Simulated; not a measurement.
Isoelectronic series with 17 electrons, all held in the configuration [Ne] 3s2 3p5, which need not be the ground one along the series. Method: scalar-relativistic Kohn-Sham, PBE, spin-polarised, spherical densities, point nucleus; open shells are filled with parallel spins first (spin-orbit coupling, left out, can overturn this in heavy ions); computed with a radial shooting solver on a logarithmic mesh with Libxc functionals. Total energies (hartree) and mean radii <r> (bohr):

ion	E (hartree)	3p down	3p up	3s down
Cl	-461.44137	1.859	1.831	1.539
Mn8+	-1136.69171	0.7941	0.7922	0.7808
As16+	-2129.87453	0.5190	0.5183	0.5257
Nb24+	-3450.16542	0.3859	0.3856	0.3952
In32+	-5110.77604	0.3067	0.3064	0.3152
La40+	-7129.3477	0.2538	0.2536	0.2607
Tb48+	-9528.9984	0.2159	0.2158	0.2210
Ta56+	-12339.9952	0.1873	0.1872	0.1905
Tl64+	-15602.4221	0.1648	0.1648	0.1661
Ac72+	-19370.6251	0.1467	0.1467	0.1460
Bk80+	-23721.1145	0.1318	0.1317	0.1289
Db88+	-28767.9506	0.1192	0.1191	0.1140

Timing: 12 timed runs behind this took 0.11 to 0.15 s of wall time each (median 0.14 s), on one thread (processor not recorded).
